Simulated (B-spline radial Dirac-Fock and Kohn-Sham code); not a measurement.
## Electron momentum distribution of Am³³⁺: Compton profiles

System: americium as Am³³⁺, configuration [Kr] 4d10 4f14 5s2.

Level of theory: the impulse approximation on configuration-average Dirac-Fock orbitals; a B-spline atomic structure program. pz is in atomic units of momentum; subshell profiles are per electron, for a selection of subshells; open shells are spread over both j values by their weights.

```
 pz  J total   J 3d5/2   J 4p3/2   J 4d5/2   J 5s1/2
1.9    2.629    0.0241    0.0730    0.0560    0.0892
2.6    2.499    0.0241    0.0703    0.0557    0.0513
3.6    2.344    0.0241    0.0624    0.0546    0.0286
  5    2.116    0.0241    0.0453    0.0496    0.0262
  7    1.683    0.0238    0.0210    0.0354    0.0142
9.7    1.137    0.0228   0.00702    0.0152   0.00408
 13   0.7182    0.0199   0.00574   0.00423   0.00345
 19   0.3549    0.0123   0.00274   0.00241  0.000676
 26   0.1817   0.00542  0.000562   0.00164  0.000367
 36  0.08312   0.00141  0.000389  0.000501  0.000181
 49  0.03661  0.000250  0.000240  9.11e-05  2.91e-05
```

Task: What is the peak value J(0), and which subshell contributes most to it?

Result: J(0) = 2.881. The 5s1/2 subshell gives the largest part, 13 %.

Mean momentum ⟨p⟩ by subshell (a.u.): 1s1/2 119, 2s1/2 42.1, 2p1/2 54.5, 2p3/2 42.9, 3s1/2 20.8, 3p1/2 24.7, 3p3/2 21.3, 3d3/2 25.5, 3d5/2 24.5, 4s1/2 11.3, 4p1/2 12.7, 4p3/2 11.3, 4d3/2 12.8, 4d5/2 12.4, 4f5/2 13.7, 4f7/2 13.5, 5s1/2 6.63.

Values without a named source are computed, but for edge energies of neutral atoms, which are taken from tables.
